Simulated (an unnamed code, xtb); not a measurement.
One start, two levels: C3H12Si2 (intended: SMILES CC(C)([SiH3])[SiH3]), every atom displaced at random, sigma 0.30 A.

```xyz
17

C      1.8251     0.8060     0.4713
C     -0.3411    -0.2705     0.5289
C      0.5590    -0.7340    -1.1824
Si    -1.1384    -1.1532     1.3446
Si    -0.9525     1.8866    -0.6636
H      2.3429    -0.1629     1.0690
H      0.8970     0.4060     1.3985
H      2.0782     1.6630    -0.2384
H     -0.1424    -1.3837    -2.0816
H      1.6216    -2.0109    -0.2185
H      0.6540    -0.3462    -2.3361
H      0.2586    -2.1724     2.2370
H     -1.4921    -0.2329     2.4359
H     -2.3650    -1.5273     0.7034
H     -1.3873     2.3411     0.4147
H     -0.2915     1.8092    -2.4284
H     -2.1261     1.0819    -1.4544
```
Charge 0, spin multiplicity 1.

With GFN2-xTB as run in xtb 6.7.1 the first stationary point (minimum) lies 571.6 kcal/mol below the start; the intended bonds are there; point group C2v.

What does PBE0/def2-TZVP, restricted in the unnamed code give from the same start?

The same connectivity: the first stationary point (minimum) lies 557.4 kcal/mol below the start; the intended bonds are there; point group C2v.
Distances (Å): C1–C2 1.536, C1–H6 1.096, C1–H7 1.094, C1–H8 1.096, C2–C3 1.536, C2–Si4 1.885, C2–Si5 1.885, C3–H9 1.094, C3–H10 1.096, C3–H11 1.096, Si4–H12 1.491, Si4–H13 1.489, Si4–H14 1.489, Si5–H15 1.489 (the first ones only); angles (°): C2–C1–H6 111.0, C2–C1–H7 112.4, C2–C1–H8 111.0, H6–C1–H7 107.5, H6–C1–H8 107.1, H7–C1–H8 107.5, C1–C2–C3 110.3, C1–C2–Si4 109.2, C1–C2–Si5 109.2, C3–C2–Si4 109.2, C3–C2–Si5 109.2, Si4–C2–Si5 109.8, C2–C3–H9 112.4, C2–C3–H10 111.0 (the first ones only). PBE0: Another start of this set ends 27.2 kcal/mol lower at this level (C[Si](C)(C)[SiH3]; C3v). Bonds are judged by distance (1.2 times the sum of covalent radii, 1.32 for bridging hydrogen, 1.5 where pieces are held stiffly; atoms across a flat four-ring of two O, N, S or halogen bridges, and doubly bridged s-block atoms, are not joined).
